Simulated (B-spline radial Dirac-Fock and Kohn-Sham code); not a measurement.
**Pa⁴⁴⁺: scattering cross sections and density moments**

System: protactinium as Pa⁴⁴⁺, [Kr] 4d10 4f1.

Input of the calculation (task.json; shells as n, l, electrons):

```json
{"items": [{
  "Z": 91,
  "q": 44,
  "cfg": [[1, 0, 2], [2, 0, 2], [2, 1, 6], [3, 0, 2], [3, 1, 6], [3, 2, 10], [4, 0, 2], [4, 1, 6], [4, 2, 10], [4, 3, 1]],
  "A": 231,
  "rrms": 5.6995,
  "do": ["scatter"],
  "s": [0.0, 0.07, 0.08, 0.1, 0.13, 0.16, 0.2, 0.25, 0.31, 0.39, 0.49, 0.61, 0.76, 0.95, 1.19, 1.48, 1.85, 2.31, 2.89, 3.61, 4.51, 5.64, 7.04],
  "pz": [0, 0.1, 0.2, 0.3, 0.4, 0.5, 0.6, 0.8, 1.0, 1.2, 1.4, 1.6, 1.8, 2.0, 2.5, 3.0, 4.0, 5.0, 7.0, 10.0, 15.0, 20.0, 30.0, 40.0, 60.0, 100.0],
  "hv_scatter": [1000, 2000, 5000, 17479.3, 30000, 50000, 100000, 200000]
}]}
```

Command: `python xray_run.py task.json out`

Calculated with a radial atomic solver, using Dirac-Fock densities.

```
Sum of ⟨r⟩                          : 9.174 bohr
Sum of ⟨r²⟩                         : 2.711 bohr²
Sum of ⟨1/r⟩                        : 699.44 per bohr
Langevin diamagnetic susceptibility : -2.15 × 10⁻⁶ cm³/mol
Lamb shielding (α²/3)Σ⟨1/r⟩         : 12420 ppm
```

Coherent scattering is the Thomson cross section weighted by f₀², without anomalous dispersion; incoherent scattering is Klein-Nishina weighted by S. The Lamb formula is the non-relativistic shielding expression. Electron correlation is left out. A dash stands where the photon energy is too low for the impulse approximation behind that column.

| hν (keV) | coherent (b) | incoherent (b) | incoherent per electron (b) |
| --- | --- | --- | --- |
| 1 | 1465 | – | – |
| 2 | 1453 | – | – |
| 5 | 1374 | – | – |
| 17.4793 | 789.3 | 5.731 | 0.122 |
| 30 | 447.5 | 9.843 | 0.209 |
| 50 | 234.6 | 13.62 | 0.290 |
| 100 | 81.32 | 16.57 | 0.353 |
| 200 | 25.06 | 16.34 | 0.348 |
